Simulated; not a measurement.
BH$_{6}$NOSi, SMILES `OBN[SiH3]`. Total charge 0; spin multiplicity 1.

Z-matrix (Å, degrees):
```
Si
N 1 1.742
H 1 1.487 2 106.6
H 1 1.485 2 111.7 3 -119.1
H 1 1.484 2 111.6 3 119.1
B 2 1.410 1 125.7 3 -179.6
H 2 1.007 1 117.3 3 0.4
O 6 1.369 2 117.2 1 0.0
H 6 1.201 2 121.4 1 180.0
H 8 0.957 6 113.4 2 180.0
```

Problem. List the harmonic frequencies (cm⁻¹, unscaled) at PBE0-D4/def2-TZVP. (An estimate is asked.)

Solution. The program gave: 101, 140, 206, 494, 525, 563, 692, 717, 799, 920, 942, 952, 968, 987, 1060, 1141, 1335, 1451, 2225, 2232, 2235, 2586, 3654, 3932.

Problem. Is this a minimum?

Solution. Yes, all 24 modes are real.

Problem. Give the ideal-gas thermochemistry at 298.15 K and 1 bar (rigid rotor, harmonic oscillator; point group Cs, symmetry number 1).

Solution. Zero-point energy 184.6 kJ/mol; H(298) − E = 202.8 kJ/mol; entropy 317.0 J/(mol·K), of which translation 162.7, rotation 105.6, vibration 48.7; G(298) − E = 108.2 kJ/mol.

Problem. And at 400, 500, 600, 800 and 1000 K?

Solution. 
```csv
T (K),H − E (kJ/mol),S (J/mol/K),G − E (kJ/mol)
400,213.5,347.8,74.4
500,226.0,375.6,38.2
600,240.1,401.2,-0.7
800,271.7,446.6,-85.6
1000,306.8,485.7,-178.9
```

Wall-clock times of runs on this molecule (10 atoms): PBE0-D4/def2-TZVP relaxation, 14 s; PBE0-D4/def2-TZVP vibrational analysis, 93 s. They ran on 2 threads of Intel Xeon 6975P-C. The hosts were shared, and the program was a development build.
